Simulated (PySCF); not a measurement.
# Deuteron quadrupole couplings in `C=C(C)[C@@H](C)[C@H]1[C@H](F)[C@@H]1F`

Compound: C8H12F2.
Atom-mapped SMILES: `[CH2:1]=[C:2]([CH3:3])[C@@H:4]([CH3:5])[C@H:6]1[C@H:7]([F:8])[C@@H:9]1[F:10]` (hydrogens: H11, H12 on C1; H13, H14, H15 on C3; H16 on C4; H17, H18, H19 on C5; H20 on C6; H21 on C7; H22 on C9)

Geometry (GFN2-xTB, Å), atoms numbered from 1 in this order:
```xyz
22
C8H12F2 angstrom
C      2.166   -0.529    1.101
C      1.327   -0.235    0.121
C      1.553   -0.695   -1.285
C      0.081    0.585    0.386
C      0.237    2.019   -0.131
C     -1.143   -0.056   -0.240
C     -1.679   -1.358    0.281
F     -2.126   -2.276   -0.617
C     -2.455   -0.089    0.487
F     -3.594    0.121   -0.224
H      3.063   -1.099    0.927
H      1.998   -0.209    2.116
H      1.493    0.138   -1.983
H      0.796   -1.425   -1.569
H      2.530   -1.159   -1.382
H     -0.068    0.628    1.471
H      0.378    2.030   -1.208
H     -0.654    2.597    0.104
H      1.096    2.494    0.336
H     -1.233    0.070   -1.312
H     -1.224   -1.850    1.132
H     -2.555    0.316    1.488
```

Level: PBE0/pcSseg-1 (PySCF, non-relativistic); Q(2H) = 0.00286 b; rigid geometry, the same for H and D, with no vibrational averaging.

Problem. Rank these positions by the coupling χzz of a deuteron there, largest first.
A. H11 (vinylic hydrogen)
B. H16 (methine hydrogen)
C. H19 (methyl hydrogen)

Solution. A (228 kHz), C (212 kHz), B (196 kHz).

Problem. Tabulate Vzz, the asymmetry η and χzz = 234.96 MHz × Q × Vzz for every hydrogen position.

Solution. 
```
atom  bonded to  bond length (Å)  Vzz (au)     η  χzz (kHz)
 H11         C1            1.077    0.3385  0.06        228
 H12         C1            1.077    0.3379  0.06        227
 H13         C3            1.088    0.3145  0.03        211
 H14         C3            1.089    0.3096  0.02        208
 H15         C3            1.086    0.3164  0.03        213
 H16         C4            1.096    0.2920  0.03        196
 H17         C5            1.087    0.3158  0.03        212
 H18         C5            1.087    0.3150  0.02        212
 H19         C5            1.087    0.3150  0.02        212
 H20         C6            1.084    0.3192  0.09        214
 H21         C7            1.084    0.3110  0.13        209
 H22         C9            1.084    0.3111  0.13        209
```

Problem. How does χzz go with the bond length over the 12 C–H bonds?

Solution. A straight-line fit has a slope of -15.2 kHz for each 0.01 Å, with a correlation coefficient of -0.93, over lengths from 1.077 to 1.096 Å. The longer bonds have the smaller couplings here.

One conformer (not necessarily the lowest) at the GFN2-xTB geometry, without solvent, vibrations or thermal averaging. GFN2-xTB bond lengths can be off by several hundredths of an ångström, more for odd bonds, and the gradients follow them. With a basis this small, the couplings can be 20 % off.

These values come from a run that also computed NMR shieldings. The run took 1.7 min of wall time (with the writing of density and orbital grids) on Arm Neoverse N1, one thread, no GPU, shared host, and the process peaked at 1.1 GiB of memory.
